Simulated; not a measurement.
Bk1.75+, 95.25 electrons, occupied as [Rn] 5f(up 4.5, down 4.5) 7s(up 0.25, down 0) (fractional occupations, a model configuration).

Method: scalar-relativistic Kohn-Sham, r2SCAN, spin-polarised, spherical densities, finite nucleus; meta-GGA in the generalised Kohn-Sham scheme; Fermi nuclear charge, rms radius 5.82 fm (estimated from 0.836 A^(1/3) + 0.57 fm); computed with a radial shooting solver on a logarithmic mesh with Libxc functionals.

Energy parts (eV):
part                       energy
total                  -872161.61
kinetic                1048962.84
electron-nucleus      -2228096.22
Hartree                 321116.11
exchange-correlation    -14144.34

Orbitals (lengths in bohr, moments of r in powers of bohr):
[
 {"orbital": "1s up", "occ.": "1", "eigenvalue (eV)": "-132213.9", "<1/r>": "135.3", "<r>": "0.01260"},
 {"orbital": "1s down", "occ.": "1", "eigenvalue (eV)": "-132213.9", "<1/r>": "135.3", "<r>": "0.01260"},
 {"orbital": "2s up", "occ.": "1", "eigenvalue (eV)": "-25283.62", "<1/r>": "31.95", "<r>": "0.05283"},
 {"orbital": "2s down", "occ.": "1", "eigenvalue (eV)": "-25283.62", "<1/r>": "31.95", "<r>": "0.05283"},
 {"orbital": "2p up", "occ.": "3", "eigenvalue (eV)": "-20600.15", "<1/r>": "25.86", "<r>": "0.04999"},
 {"orbital": "2p down", "occ.": "3", "eigenvalue (eV)": "-20600.15", "<1/r>": "25.86", "<r>": "0.04999"},
 {"orbital": "3s down", "occ.": "1", "eigenvalue (eV)": "-6515.815", "<1/r>": "11.73", "<r>": "0.1364"},
 {"orbital": "3s up", "occ.": "1", "eigenvalue (eV)": "-6515.814", "<1/r>": "11.73", "<r>": "0.1364"},
 {"orbital": "3p down", "occ.": "3", "eigenvalue (eV)": "-5227.758", "<1/r>": "10.03", "<r>": "0.1419"},
 {"orbital": "3p up", "occ.": "3", "eigenvalue (eV)": "-5227.756", "<1/r>": "10.03", "<r>": "0.1419"},
 {"orbital": "3d down", "occ.": "5", "eigenvalue (eV)": "-4195.663", "<1/r>": "9.234", "<r>": "0.1295"},
 {"orbital": "3d up", "occ.": "5", "eigenvalue (eV)": "-4195.662", "<1/r>": "9.234", "<r>": "0.1295"},
 {"orbital": "4s up", "occ.": "1", "eigenvalue (eV)": "-1727.904", "<1/r>": "5.128", "<r>": "0.2937"},
 {"orbital": "4s down", "occ.": "1", "eigenvalue (eV)": "-1727.902", "<1/r>": "5.128", "<r>": "0.2937"},
 {"orbital": "4p up", "occ.": "3", "eigenvalue (eV)": "-1306.775", "<1/r>": "4.454", "<r>": "0.3184"},
 {"orbital": "4p down", "occ.": "3", "eigenvalue (eV)": "-1306.772", "<1/r>": "4.454", "<r>": "0.3184"},
 {"orbital": "4d up", "occ.": "5", "eigenvalue (eV)": "-911.8401", "<1/r>": "4.018", "<r>": "0.3296"},
 {"orbital": "4d down", "occ.": "5", "eigenvalue (eV)": "-911.8369", "<1/r>": "4.018", "<r>": "0.3296"},
 {"orbital": "4f up", "occ.": "7", "eigenvalue (eV)": "-505.5387", "<1/r>": "3.676", "<r>": "0.3215"},
 {"orbital": "4f down", "occ.": "7", "eigenvalue (eV)": "-505.5370", "<1/r>": "3.676", "<r>": "0.3215"},
 {"orbital": "5s down", "occ.": "1", "eigenvalue (eV)": "-401.7707", "<1/r>": "2.341", "<r>": "0.6032"},
 {"orbital": "5s up", "occ.": "1", "eigenvalue (eV)": "-401.7686", "<1/r>": "2.341", "<r>": "0.6032"},
 {"orbital": "5p down", "occ.": "3", "eigenvalue (eV)": "-268.9215", "<1/r>": "2.007", "<r>": "0.6807"},
 {"orbital": "5p up", "occ.": "3", "eigenvalue (eV)": "-268.9173", "<1/r>": "2.007", "<r>": "0.6807"},
 {"orbital": "5d down", "occ.": "5", "eigenvalue (eV)": "-135.7838", "<1/r>": "1.682", "<r>": "0.7900"},
 {"orbital": "5d up", "occ.": "5", "eigenvalue (eV)": "-135.7820", "<1/r>": "1.682", "<r>": "0.7900"},
 {"orbital": "6s down", "occ.": "1", "eigenvalue (eV)": "-67.6622", "<1/r>": "0.9912", "<r>": "1.336"},
 {"orbital": "6s up", "occ.": "1", "eigenvalue (eV)": "-67.6592", "<1/r>": "0.9913", "<r>": "1.336"},
 {"orbital": "6p up", "occ.": "3", "eigenvalue (eV)": "-36.6351", "<1/r>": "0.7710", "<r>": "1.672"},
 {"orbital": "6p down", "occ.": "3", "eigenvalue (eV)": "-36.6134", "<1/r>": "0.7723", "<r>": "1.669"},
 {"orbital": "5f up", "occ.": "4.5", "eigenvalue (eV)": "-15.4923", "<1/r>": "1.102", "<r>": "1.226"},
 {"orbital": "5f down", "occ.": "4.5", "eigenvalue (eV)": "-15.4649", "<1/r>": "1.105", "<r>": "1.221"},
 {"orbital": "7s up", "occ.": "0.25", "eigenvalue (eV)": "-13.2110", "<1/r>": "0.3614", "<r>": "3.465"},
 {"orbital": "7s down", "occ.": "0", "eigenvalue (eV)": "-12.6827", "<1/r>": "0.3646", "<r>": "3.447"}
]

The highest occupied level is 7s up at -13.211 eV. The electron density at the nucleus is 1.054e+07 e/bohr^3 (large components only). Spin moment in Bohr magnetons: 0.25. Summed over all electrons, <r^2> = 58.19 bohr^2, which gives a Langevin (diamagnetic) susceptibility term of -46.1 x 10^-6 cm^3/mol. The spin density at the nucleus is 76.34 e/bohr^3 (1s 0.34, 2s 0.11, 3s 0.15, 4s -0.10, 5s 0.51, 6s 0.84, 7s 74.49). The density falls to 0.001 e/bohr^3 at r = 3.82 bohr.

Cost: the run behind this took 0.3 s of wall time on one thread (processor not recorded).
